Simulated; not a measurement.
Neutral copernicium inside a hard spherical wall (all orbitals vanish at R), configuration held at [Rn] 5f14 6d10 7s2 and not refilled when levels cross. Calculated with a radial shooting solver on a logarithmic mesh with Libxc functionals: scalar-relativistic Kohn-Sham, PBE, spin-unpolarised, spherical densities, point nucleus. Eigenvalues in eV, with the zero of energy where the potential of the charges vanishes at infinity; a dash marks a level that is unbound or too diffuse for the functional's potential to be trusted. A positive occupied level is held by the wall or, in an anion where self-interaction has pushed it up, behind a barrier. The pressure on the wall is -dE/dV.

\begin{tabular}{lrrrrrrrrr}
R (bohr) & E (hartree) & kinetic (hartree) & e(5f) & e(6p) & e(7s) & e(6d) & e(7p, empty) & e(7d, empty) & pressure (GPa) \\ \hline
free & -47070.1458 & 63574.967 & -72.361 & -61.017 & -9.443 & -8.016 & - & - & 0 \\
20 & -47070.1458 & 63574.968 & -72.361 & -61.017 & -9.443 & -8.016 & - & - & < 0.0001 \\
15 & -47070.1458 & 63574.968 & -72.361 & -61.017 & -9.443 & -8.016 & -0.815 & - & < 0.0001 \\
8 & -47070.1453 & 63574.974 & -72.327 & -60.984 & -9.415 & -7.986 & -0.359 & 4.931 & 0.0307 \\
7 & -47070.1432 & 63574.999 & -72.233 & -60.893 & -9.337 & -7.903 & 0.099 & 6.737 & 0.201 \\
6 & -47070.1327 & 63575.097 & -71.901 & -60.572 & -9.054 & -7.615 & 1.117 & 9.935 & 1.37 \\
5 & -47070.0791 & 63575.509 & -70.771 & -59.500 & -8.050 & -6.653 & 3.637 & 16.252 & 10.3 \\
4 & -47069.7842 & 63577.335 & -66.977 & -56.013 & -4.355 & -3.446 & 10.930 & 30.931 & 92.0 \\
3 & -47067.8739 & 63586.913 & -54.019 & -44.763 & 11.349 & 8.138 & 37.594 & 73.901 & 1160 \\
2 & -47049.2443 & 63666.813 & -2.597 & 1.072 & 109.44 & 66.521 & 178.43 & 255.26 & 31300 \\
\end{tabular}

Timing: 10 timed runs behind this needed 0.2 to 0.23 s of wall time each (median 0.21 s), on one thread (processor not recorded).
